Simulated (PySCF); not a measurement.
## $^{29}$Si chemical shifts

Relativity neglected, isolated molecule, one computed conformer, equivalent nuclei averaged. Geometry from GFN2-xTB; shielding tensors at PBE0/pcSseg-1 (GIAO); PySCF 2.14.

Shieldings were converted by a linear fit to measured shifts: $^{29}$Si: δ = 279.94 − 0.822σ (rms 8.9 ppm, 72 shifts, 25.8 ppm with the 6 outliers that the fit left out vs TMS, solution or neat liquid). A few per cent of atoms miss by over 2 rms, more outside the fitted compound classes.

Give the $^{29}$Si shifts of `C[Si]1(P)CC1`, `FC(F)(CCl)[Si@@H]1C[SiH2][SiH2]1`, `C[Si@@H]1[SiH2]C[Si@H]1[SiH3]`, `[SiH3]C1CPC1`, `[SiH3]C[SiH]1[SiH2]C[SiH2]1`, `CC[Si@@H]1C[SiH2][C@H]1F`, `F[SiH2]N1C[SiH2]C12CC2`, `N[Si@H]1C=CC[SiH2]1`.

Answers


| compound | environment | δ (ppm) |
| --- | --- | --- |
| C[Si]1(P)CC1 | silicon bonded to 3 C, P, in a 3-membered ring | -92.6 |
| [F:1][C:2]([F:3])([CH2:4][Cl:5])[Si@@H:6]1[CH2:7][SiH2:8][SiH2:9]1 | Si6: silicon bonded to 2 C, Si, H, in a 4-membered ring | -22.5 |
| [F:1][C:2]([F:3])([CH2:4][Cl:5])[Si@@H:6]1[CH2:7][SiH2:8][SiH2:9]1 | Si8: silicon bonded to C, Si, 2 H, in a 4-membered ring | -57.1 |
| [F:1][C:2]([F:3])([CH2:4][Cl:5])[Si@@H:6]1[CH2:7][SiH2:8][SiH2:9]1 | Si9: silicon bonded to 2 Si, 2 H, in a 4-membered ring | -60.2 |
| [CH3:1][Si@@H:2]1[SiH2:3][CH2:4][Si@H:5]1[SiH3:6] | Si2: silicon bonded to C, 2 Si, H, in a 4-membered ring | -31.6 |
| [CH3:1][Si@@H:2]1[SiH2:3][CH2:4][Si@H:5]1[SiH3:6] | Si3: silicon bonded to C, Si, 2 H, in a 4-membered ring | -48.6 |
| [CH3:1][Si@@H:2]1[SiH2:3][CH2:4][Si@H:5]1[SiH3:6] | Si5: silicon bonded to C, 2 Si, H, in a 4-membered ring | -55.2 |
| [CH3:1][Si@@H:2]1[SiH2:3][CH2:4][Si@H:5]1[SiH3:6] | Si6: silicon bonded to Si, 3 H | -99.9 |
| [SiH3]C1CPC1 | silicon bonded to C, 3 H | -63.2 |
| [SiH3:1][CH2:2][SiH:3]1[SiH2:4][CH2:5][SiH2:6]1 | Si3: silicon bonded to C, 2 Si, H, in a 4-membered ring | -31.7 |
| [SiH3:1][CH2:2][SiH:3]1[SiH2:4][CH2:5][SiH2:6]1 | Si4/6: silicon bonded to C, Si, 2 H, in a 4-membered ring (×2) | -50.1 |
| [SiH3:1][CH2:2][SiH:3]1[SiH2:4][CH2:5][SiH2:6]1 | Si1: silicon bonded to C, 3 H | -67.2 |
| [CH3:1][CH2:2][Si@@H:3]1[CH2:4][SiH2:5][C@H:6]1[F:7] | Si3: silicon bonded to 3 C, H, in a 4-membered ring | -4.6 |
| [CH3:1][CH2:2][Si@@H:3]1[CH2:4][SiH2:5][C@H:6]1[F:7] | Si5: silicon bonded to 2 C, 2 H, in a 4-membered ring | -35.3 |
| [F:1][SiH2:2][N:3]1[CH2:4][SiH2:5][C:6]12[CH2:7][CH2:8]2 | Si5: silicon bonded to 2 C, 2 H, in a 4-membered ring | -23.9 |
| [F:1][SiH2:2][N:3]1[CH2:4][SiH2:5][C:6]12[CH2:7][CH2:8]2 | Si2: silicon bonded to F, N, 2 H | -27.4 |
| [NH2:1][Si@H:2]1[CH:3]=[CH:4][CH2:5][SiH2:6]1 | Si2: silicon bonded to C, N, Si, H, in a 5-membered ring | -24.2 |
| [NH2:1][Si@H:2]1[CH:3]=[CH:4][CH2:5][SiH2:6]1 | Si6: silicon bonded to C, Si, 2 H, in a 5-membered ring | -80.7 |

Run times: 8 timed runs behind this (PBE0/pcSseg-1 NMR shielding; inputs of 14 to 18 atoms) took 10 s to 1.8 min of wall time each (median 39 s), on one thread of various Arm Neoverse and Intel Xeon processors (where recorded). Some hosts were shared with other jobs.
